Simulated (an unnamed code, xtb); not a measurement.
One start relaxed at several levels (xtb for GFN2-xTB, else the unnamed code in def2-TZVP; the unnamed code runs restricted): Mg2F4, start arrangement: trans-bent.

```xyz
6

Mg    -0.4357    -0.9236    -0.9722
Mg     0.4357     0.9236     0.9722
F     -2.0213    -1.9195    -0.3205
F      0.8365    -2.4380    -1.1088
F     -0.8365     2.4380     1.1088
F      2.0213     1.9195     0.3205
```
Charge 0, spin multiplicity 1.

The start has about C2h symmetry, which a relaxation tends to keep; saddle points are then followed down their imaginary modes, and whether a run stops on one can hang on numerical noise. Bonds are judged by distance (1.2 times the sum of covalent radii, 1.32 for bridging hydrogen, 1.5 where pieces are held stiffly; atoms across a flat four-ring of two O, N, S or halogen bridges, and doubly bridged s-block atoms, are not joined).

```tsv
level	first stationary point	lowering from it (kcal/mol)	final structure	point group	F–Mg bonds (Å)	lowest mode (cm⁻¹)	rough cost (core-s, shared machine)
GFN2-xTB	saddle of order 2, 138i, 94i cm⁻¹	22.3	three-dimensional, 6 bonds (2 F with 1 neighbour, 2 F with 2 neighbours, 2 Mg with 3 neighbours)	C2h	1.715 to 1.867	36	-
B3LYP (VWN5)-D3(BJ)	no bound minimum reached, the pieces drift apart	0.0	separated F2Mg + F2Mg (closest contact F···F 10.7 Å), [F][Mg][F].[F][Mg][F]	D2h	1.751	-	200
```

B3LYP (VWN5)-D3(BJ): Another start of this set ends 59.7 kcal/mol lower at this level (planar, 6 bonds (2 F with 1 neighbour, 2 F with 2 neighbours, 2 Mg with 3 neighbours); D2h).
B3LYP (VWN5)-D3(BJ): Distances between the pieces and their soft modes are only loosely converged.
